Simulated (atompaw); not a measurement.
**PBE PAW (atompaw) dataset for Cm, scalar-relativistic all-electron reference.**

The input file (atompaw 4.2.0.5):

```
Cm 96
GGA-PBE scalarrelativistic loggrid 2001 logderivrange -12 5 426
7 7 6 5 0 0
7 0 0.5
7 1 0
6 2 1
5 3 7
0 0 0
c
c
c
c
c
v
v
c
c
c
c
v
v
c
c
v
v
c
v
3
2.55 2.10 2.55 1.60
n
n
n
y
3.65
n
custom polynom2 7 10 vanderbiltortho sinc
bessel
2.50
2.55
2.10
2.55
1.55
2.55
1.35
1.35
PWSCFOUT
UPFDX 0.0125d0 UPFXMIN -7.d0 UPFZMESH 96.d0
END
```

Command:

```bash
atompaw < Cm.input > Cm.log
```

Output (summary file):

```
Completed calculations for Cm (AE)

 Exchange-correlation type: GGA, Perdew-Burke-Ernzerhof

 Radial integration grid is logarithmic
 r0 =   7.2470609E-05 h =   6.9571785E-03   n =      2001 rmax =   8.0000000E+01

 Scalar relativistic calculation

 AEatom converged in  40 iterations
   nz     =  96.00
   delta  =       1.266248245336E-15

 All Electron Orbital energies:
  n  l      occupancy      energy
  1  0      2.0000000E+00 -9.4810325E+03
  2  0      2.0000000E+00 -1.8029313E+03
  3  0      2.0000000E+00 -4.6217574E+02
  4  0      2.0000000E+00 -1.2144786E+02
  5  0      2.0000000E+00 -2.8249735E+01
  6  0      2.0000000E+00 -4.8592995E+00
  7  0      5.0000000E-01 -9.4175535E-01
  2  1      6.0000000E+00 -1.4725120E+03
  3  1      6.0000000E+00 -3.7147222E+02
  4  1      6.0000000E+00 -9.1901225E+01
  5  1      6.0000000E+00 -1.8927918E+01
  6  1      6.0000000E+00 -2.6447472E+00
  7  1      0.0000000E+00 -5.8288614E-01
  3  2      1.0000000E+01 -2.9840267E+02
  4  2      1.0000000E+01 -6.4110440E+01
  5  2      1.0000000E+01 -9.6341491E+00
  6  2      1.0000000E+00 -8.1445861E-01
  4  3      1.4000000E+01 -3.5304789E+01
  5  3      7.0000000E+00 -1.2364949E+00

 Total energy
   Total                    :   -62450.38542915951257

 ---
 Completed calculations for Cm (SC)

 Exchange-correlation type: GGA, Perdew-Burke-Ernzerhof

 Radial integration grid is logarithmic
 r0 =   7.2470609E-05 h =   6.9571785E-03   n =      2001 rmax =   8.0000000E+01

 Scalar relativistic calculation

 SCatom converged in   2 iterations
   nz     =  96.00
   delta  =       9.111730284251E-17

 Valence Electron Orbital energies:
  n  l      occupancy      energy
   6  0      2.0000000E+00 -4.8592995E+00
   7  0      5.0000000E-01 -9.4175535E-01
   6  1      6.0000000E+00 -2.6447472E+00
   7  1      0.0000000E+00 -5.8288614E-01
   5  2      1.0000000E+01 -9.6341491E+00
   6  2      1.0000000E+00 -8.1445861E-01
   5  3      7.0000000E+00 -1.2364949E+00

 Total energy
   Total                    :   -62450.38542913842684
   Valence                  :    -1592.23947108622451

 PAW parameters:
       lmax =            3
         rc =    2.5553669194343436
        irc =         1506
   rc_shape =    2.1030501098526475
    rc_vloc =    2.5553669194343436
    rc_core =    1.6032743729940337
   Vloc: truncated form - Vps(r)=A.sin(qr)/r for r<rc
   Projector type: improved polynomial pseudization + Vanderbilt ortho.
   Sinc^2 compensation charge shape zeroed at   2.1031E+00

 Number of basis functions     8
 No.   n  nodes  l      Energy         Cp coeff         Occ
  1    6    5    0   -0.4859299E+01  0.2977414E+02  0.2000000E+01
  2    7    6    0   -0.9417554E+00 -0.7943267E+02  0.5000000E+00
  3    6    4    1   -0.2644747E+01 -0.3872478E+00  0.6000000E+01
  4    7    5    1   -0.5828861E+00  0.2795568E+02  0.0000000E+00
  5    5    2    2   -0.9634149E+01 -0.4536147E+00  0.1000000E+02
  6    6    3    2   -0.8144586E+00 -0.3606833E+01  0.1000000E+01
  7    5    1    3   -0.1236495E+01 -0.2040931E+00  0.7000000E+01
  8  999    2    3    0.3650000E+01 -0.3475065E+00  0.0000000E+00

 Eigenvalues of overlap operator (in the basis of projectors):
    1        3.49198812E-01
    2        9.75855718E-01
    3        1.61019717E+00
    4        6.34865415E+00
    5        1.04634534E+02
    6        2.37418956E+02
    7        3.90020381E+03
    8        2.54759726E+04

 Orbital leakage outside PAW augmentation regions
   orb  is_core?  %out_of_sphere
   1 0    T           0.00
   2 0    T           0.00
   3 0    T          -0.00
   4 0    T          -0.00
   5 0    T           0.00
   6 0    F           1.08
   7 0    F          80.05
   2 1    T           0.00
   3 1    T           0.00
   4 1    T           0.00
   5 1    T           0.00
   6 1    F           7.23
   7 1    F          93.73
   3 2    T          -0.00
   4 2    T           0.00
   5 2    F           0.00
   6 2    F          49.17
   4 3    T           0.00
   5 3    F           3.09

 Summary of PAW energies
   Total valence energy     :  -1592.23948139416484
   Smooth energy            :    119.96622213137670
   One center               :  -1712.20570352554159
   Smooth kinetic           :     62.13846465674215
   Vloc energy              :     42.31228611507011
   Smooth exch-corr         :    -15.66994558573713
   One-center xc            :  -1003.84005355751003
```

The run took about 17 s on one core of a shared server CPU.
